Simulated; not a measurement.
Gas-phase electronic energies from the program, PBE0-D4/def2-TZVP geometries. CCSD(T)/CBS adds triple-zeta CCSD(T) − MP2 to the extrapolated MP2 energy (def2 sets, frozen cores). Functionals use def2-TZVPP. HSE06 is defined as in plane-wave codes. def2 core potentials past Kr. For Ga, I outer-core shells are correlated without core-valence functions, which leaves a few kJ/mol of doubt a bond. Scalar relativity is left out up to krypton. One conformer a species, not always the lowest.

`CC[O][GaH2]` + `OC(Cl)I` → `COC(Cl)I` + `C[O][GaH2]`  (substitution at a C–C bond)

`CC[O][GaH2]`:

Cartesian coordinates in Å:
```
C -0.198 0.603 -1.133
C 0.989 0.436 -0.210
O 0.752 -0.320 0.948
Ga -0.713 -1.134 1.545
H 0.086 1.203 -2.001
H -0.562 -0.363 -1.496
H -1.027 1.109 -0.631
H 1.812 -0.037 -0.761
H 1.350 1.426 0.099
H -2.045 -1.078 0.733
H -0.443 -1.844 2.905
```

`OC(Cl)I`:

Z-matrix (Å, degrees):
```
C
Cl 1 1.780
I 1 2.183 2 109.3
O 1 1.350 2 113.0 3 -126.1
H 1 1.085 2 107.7 3 113.5
H 4 0.965 1 109.9 2 60.2
```

`COC(Cl)I`:

```xyz
9

C     0.894    0.028    0.912
O    -0.255    0.644    0.347
C    -0.780   -0.033   -0.700
Cl    0.232    0.084   -2.181
I    -2.745    0.734   -1.067
H     1.725    0.036    0.203
H     1.151    0.614    1.792
H     0.673   -1.004    1.208
H    -0.896   -1.103   -0.514
```

`C[O][GaH2]`:

Z-matrix (Å, degrees):
```
C
O 1 1.402
H 1 1.099 2 113.2
H 1 1.096 2 110.0 3 120.7
H 1 1.096 2 110.0 3 -120.7
Ga 2 1.782 1 123.8 3 0.0
H 6 1.565 2 115.8 1 -0.0
H 6 1.555 2 113.9 1 180.0
```

Problem. Is it downhill or uphill in electronic energy at CCSD(T)/CBS, and by how much? (An estimate is asked.)

Solution. The calculation gave: Uphill: ΔE = +56.1 kJ/mol.

Problem. What do these levels give: B97M-V, BHLYP-D4, PBE-QIDH, BLYP, HSE06, RPA@PBE/def2-TZVPP, MP2/def2-SVP, CCSD(T)/def2-SVP, SCS-MP2/def2-TZVPP, CCSD(T)/def2-TZVPP, HF/def2-QZVPP, MP2/CBS(def2)? (An estimate is asked.)

Solution. Computed: B97M-V 55.2, BHLYP-D4 52.5, PBE-QIDH 57.9, BLYP 50.6, HSE06 59.0, RPA@PBE/def2-TZVPP 46.8, MP2/def2-SVP 57.2, CCSD(T)/def2-SVP 53.1, SCS-MP2/def2-TZVPP 51.3, CCSD(T)/def2-TZVPP 53.0, HF/def2-QZVPP 46.7, MP2/CBS(def2) 58.6 kJ/mol.

Largest T1 diagnostic among the species: 0.015.

Leaving LDA and LC-ωPBE aside and taking each functional with its dispersion term where it has one, the values, not all of them listed here, spread over 8.1 kJ/mol, from CAM-B3LYP-D4 to r2SCAN0-D4. LDA lies +4.8 kJ/mol from PBE without D4. In def2-TZVPP, CCSD(T) changes the Hartree–Fock value by +5.7 kJ/mol (the triples alone add +0.3 kJ/mol) and MP2 changes it by +8.2 kJ/mol.

Wall times of runs on species here (6 to 11 atoms): LC-wPBE/def2-TZVPP single point (4 runs), 2.6 to 4.4 s each; BHLYP-D4/def2-TZVPP single point (4 runs), 3.1 to 4.9 s each; B3LYP-D4/def2-TZVPP single point (4 runs), 4.4 to 6.5 s each; B97M-V/def2-TZVPP single point (4 runs), 10 to 18 s each; PBE0-D4/def2-TZVP relaxation (4 runs), 36 to 65 s each; CCSD(T)/def2-TZVPP single point (4 runs), 1.8 to 6.7 min each. They ran on 2 to 4 threads of Arm Neoverse V1 (where recorded). Some hosts were shared, so the times are rough. The program was a development build.
